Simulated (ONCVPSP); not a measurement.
Scattering properties, ONCV potential for Th (Z = 90)

* Element: Th
* Generator: ONCVPSP 4.0.1
* Type: optimised norm-conserving Vanderbilt (ONCV)
* Functional: PBE
* Relativity: scalar-relativistic
* Frozen core: [Xe] 4f14
* Valence charge: 22
* Reference configuration: 5d10 6s2 6p6 6d2 (charge +2)
* Partial waves: 6s: rc 2.20 bohr, ncon 4, nbas 9, qcut 5.3 1/bohr, 2 projectors, debl 2.7 Ha; 6p: rc 2.00 bohr, ncon 5, nbas 10, qcut 3.5 1/bohr, 2 projectors, debl 3.5 Ha; 5d+6d: rc 1.40 bohr, ncon 5, nbas 10, qcut 9.4 1/bohr, 2 projectors; f scattering state at 0.04 Ha: rc 1.90 bohr, ncon 3, nbas 7, qcut 6.8 1/bohr, 2 projectors, debl 2.3 Ha
* Local potential: polynomial inside 1.35 bohr (lpopt 5, dvloc0 6 Ha)
* Core correction: Teter function, fcfact 3.5, rcfact 1.75

In the s channel the program set the typed energies aside and used -2.161, 0.050 Ha. In the f channel the program set the typed energies aside and used -0.611, 1.689 Ha.

The phase is arctan(r·R′/R) of the radial function R(r), unwrapped; energies in Ha, scanned from -5 to 5 Ha. A pole is an energy at which the radial function vanishes at the test radius. The pseudo phase is shifted by a multiple of π to meet the all-electron one at the reference energy, and phase errors are pseudo minus all-electron; the curves can meet again beyond the range given. Levels narrower than the energy grid can be missing from the lists of poles.

Problem. For each channel, where are the poles, and over which energies does the pseudopotential scatter like the atom?

Solution.

| channel | radius (bohr) | reference energy (Ha) | poles, all-electron | poles, pseudo | unbroken range about the reference energy with phases within 0.05 rad | phase error 1 Ha above the reference energy (rad) |
| --- | --- | --- | --- | --- | --- | --- |
| s | 2.23 | -2.16 | -1.73, 4.17 | -1.73, 4.10 | the whole range | -0.000 |
| p | 2.03 | -1.33 | 0.15 | 0.15, 4.60 | below 3.1 | -0.001 |
| d | 1.42 | -0.55 | -3.00 | -3.00 | the whole range | +0.000 |
| f | 1.93 | -0.61 | -0.00 | -0.00 | the whole range | +0.000 |

Note: ghosts flagged at negative energy: s at -15.8 eV; GHOST(+) flagged for p at 124.2 eV. A true bound ghost makes a file unfit for plane-wave use.

Phases in the f channel:

```json
{"E (Ha)": "-4.96", "all-electron": "1.359", "pseudo": "1.359"}
{"E (Ha)": "-4.72", "all-electron": "1.352", "pseudo": "1.352"}
{"E (Ha)": "-4.48", "all-electron": "1.343", "pseudo": "1.344"}
{"E (Ha)": "-4.24", "all-electron": "1.334", "pseudo": "1.334"}
{"E (Ha)": "-4.00", "all-electron": "1.324", "pseudo": "1.324"}
{"E (Ha)": "-3.76", "all-electron": "1.312", "pseudo": "1.312"}
{"E (Ha)": "-3.52", "all-electron": "1.298", "pseudo": "1.298"}
{"E (Ha)": "-3.28", "all-electron": "1.281", "pseudo": "1.282"}
{"E (Ha)": "-3.04", "all-electron": "1.262", "pseudo": "1.262"}
{"E (Ha)": "-2.80", "all-electron": "1.238", "pseudo": "1.238"}
{"E (Ha)": "-2.56", "all-electron": "1.208", "pseudo": "1.209"}
{"E (Ha)": "-2.32", "all-electron": "1.169", "pseudo": "1.170"}
{"E (Ha)": "-2.08", "all-electron": "1.116", "pseudo": "1.116"}
{"E (Ha)": "-1.84", "all-electron": "1.038", "pseudo": "1.038"}
{"E (Ha)": "-1.60", "all-electron": "0.910", "pseudo": "0.911"}
{"E (Ha)": "-1.36", "all-electron": "0.672", "pseudo": "0.673"}
{"E (Ha)": "-1.12", "all-electron": "0.170", "pseudo": "0.170"}
{"E (Ha)": "-0.88", "all-electron": "-0.605", "pseudo": "-0.605"}
{"E (Ha)": "-0.64", "all-electron": "-1.118", "pseudo": "-1.118"}
{"E (Ha)": "-0.40", "all-electron": "-1.366", "pseudo": "-1.366"}
{"E (Ha)": "-0.16", "all-electron": "-1.506", "pseudo": "-1.505"}
{"E (Ha)": "0.08", "all-electron": "-1.601", "pseudo": "-1.600"}
{"E (Ha)": "0.32", "all-electron": "-1.677", "pseudo": "-1.676"}
{"E (Ha)": "0.56", "all-electron": "-1.747", "pseudo": "-1.746"}
{"E (Ha)": "0.80", "all-electron": "-1.821", "pseudo": "-1.820"}
{"E (Ha)": "1.04", "all-electron": "-1.909", "pseudo": "-1.909"}
{"E (Ha)": "1.28", "all-electron": "-2.027", "pseudo": "-2.026"}
{"E (Ha)": "1.52", "all-electron": "-2.204", "pseudo": "-2.204"}
{"E (Ha)": "1.76", "all-electron": "-2.501", "pseudo": "-2.501"}
{"E (Ha)": "2.00", "all-electron": "-2.988", "pseudo": "-2.988"}
{"E (Ha)": "2.24", "all-electron": "-3.552", "pseudo": "-3.550"}
{"E (Ha)": "2.48", "all-electron": "-3.948", "pseudo": "-3.945"}
{"E (Ha)": "2.72", "all-electron": "-4.178", "pseudo": "-4.173"}
{"E (Ha)": "2.96", "all-electron": "-4.316", "pseudo": "-4.311"}
{"E (Ha)": "3.20", "all-electron": "-4.406", "pseudo": "-4.401"}
{"E (Ha)": "3.44", "all-electron": "-4.470", "pseudo": "-4.464"}
{"E (Ha)": "3.68", "all-electron": "-4.518", "pseudo": "-4.511"}
{"E (Ha)": "3.92", "all-electron": "-4.555", "pseudo": "-4.548"}
{"E (Ha)": "4.16", "all-electron": "-4.585", "pseudo": "-4.578"}
{"E (Ha)": "4.40", "all-electron": "-4.611", "pseudo": "-4.603"}
{"E (Ha)": "4.64", "all-electron": "-4.633", "pseudo": "-4.624"}
{"E (Ha)": "4.88", "all-electron": "-4.652", "pseudo": "-4.642"}
```

Cost: the ONCVPSP run behind this needed 5.5 s of wall time on one thread (processor not recorded).
